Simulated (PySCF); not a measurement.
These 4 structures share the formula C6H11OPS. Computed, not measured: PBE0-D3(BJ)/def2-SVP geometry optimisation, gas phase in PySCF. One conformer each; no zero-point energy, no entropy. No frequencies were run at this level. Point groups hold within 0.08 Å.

Question: Order them by energy at this level, lowest first, and give relative energies in kcal/mol.
A. `[CH3:1][O:2][C:3]1=[CH:4][CH2:5][P@@:6]([CH3:7])(=[S:8])[CH2:9]1` with C1–O2–C3–C4 -1°, C3–C4–C5–P6 17°, C4–C5–P6–C7 82°, C5–P6–C9–C3 22°, O2–C3–C9–P6 163°
B. `[CH3:1]/[CH:2]=[CH:3]/[P@H:4](=[S:5])[CH2:6][C:7]([CH3:8])=[O:9]` with C2–C3–P4–S5 1°, C3–P4–C6–C7 -167°, P4–C6–C7–C8 -94°
C. `[CH3:1][C:2](=[O:3])[P:4]1[CH2:5][CH2:6][S:7][CH2:8][CH2:9]1` with C1–C2–P4–C5 -53°, C2–P4–C5–C6 -161°, P4–C5–C6–S7 69°, C5–C6–S7–C8 -62°, C6–S7–C8–C9 61°
D. `[CH3:1][S:2][CH2:3][P:4]1(=[O:5])[C:6]([CH3:7])=[C:8]1[CH3:9]` with C1–S2–C3–P4 46°, S2–C3–P4–O5 41°

Answer: A (0.0), C (7.3), B (7.9), D (40.9).

As drawn, the highest has a three-membered ring and a P=O bond, which the lowest lacks. Neighbours under 2.5 kcal/mol apart (CC(=O)P1CCSCC1 and C/C=C/[P@H](=S)CC(C)=O) can change places with a better method, another conformer or zero-point energy.

```json
{"SMILES": "COC1=CC[P@@](C)(=S)C1", "E (Eh)": "-1048.97544", "E rel (kcal/mol)": "0.0", "dipole (D)": "5.57", "point group": "C1", "A, B, C (MHz)": "2792, 634.9, 625.8"}
{"SMILES": "CC(=O)P1CCSCC1", "E (Eh)": "-1048.96374", "E rel (kcal/mol)": "7.3", "dipole (D)": "2.25", "point group": "C1", "A, B, C (MHz)": "2338, 748.8, 632.7"}
{"SMILES": "C/C=C/[P@H](=S)CC(C)=O", "E (Eh)": "-1048.96282", "E rel (kcal/mol)": "7.9", "dipole (D)": "4.53", "point group": "C1", "A, B, C (MHz)": "2130, 599.5, 517.0"}
{"SMILES": "CSCP1(=O)C(C)=C1C", "E (Eh)": "-1048.91034", "E rel (kcal/mol)": "40.9", "dipole (D)": "5.09", "point group": "C1", "A, B, C (MHz)": "1933, 724.8, 650.0"}
```

Q: How do the relative energies change in single points at PBE0/pcSseg-1 (no added dispersion term) on the same geometries?

A: 
| SMILES | PBE0-D3(BJ)/def2-SVP (kcal/mol) | PBE0/pcSseg-1 (kcal/mol) | shift |
| --- | --- | --- | --- |
| COC1=CC[P@@](C)(=S)C1 | 0.0 | 0.0 | 0.0 |
| CC(=O)P1CCSCC1 | 7.3 | 7.5 | +0.2 |
| C/C=C/[P@H](=S)CC(C)=O | 7.9 | 5.5 | -2.4 |
| CSCP1(=O)C(C)=C1C | 40.9 | 36.2 | -4.7 |

Each column counts from its own lowest isomer. The lowest isomer stays, but the order above it changes; the largest shift is 4.7 kcal/mol.

Q: As an exercise, what shares would exp(−E/RT) give at 1000 K from these electronic energies alone (no entropy, no degeneracies)?

A: RT = 1.987 kcal/mol: COC1=CC[P@@](C)(=S)C1 95.8 %, CC(=O)P1CCSCC1 2.4 %, C/C=C/[P@H](=S)CC(C)=O 1.8 %, CSCP1(=O)C(C)=C1C under 0.1 %.

Wall-clock times with 20 atoms in the input: PBE0/pcSseg-1 NMR shielding (4 runs), 44 to 83 s each; PBE0-D3(BJ)/def2-SVP geometry optimisation (4 runs), 2.2 to 7.3 min each. They ran on one thread of Arm Neoverse N1 or Arm Neoverse V2 (where recorded). This isn't a like-for-like benchmark. Some hosts were shared, so the times are rough.
